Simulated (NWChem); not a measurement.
```csv
,SMILES,formula,geometry optimised at
A,Cl/C(C)=C/F,C3H4ClF,PBE0/def2-SVP
B,OB(O)S,BH3SO2,PBE0/def2-SVP
C,C[O][SnH],"CH4OSn, singlet",PBE0/def2-SVP
D,C[Si@H](N)F,CH6FNSi,PBE0/def2-SVP
```

Rank by dipole moment, lowest first, as NWChem gives it at CAM-B3LYP/def2-SVP; def2 core potentials past Kr. Flexible species stand in one conformer each, which need not be the lowest.

A (0.41 D), C (1.03 D), D (1.88 D), B (3.73 D)
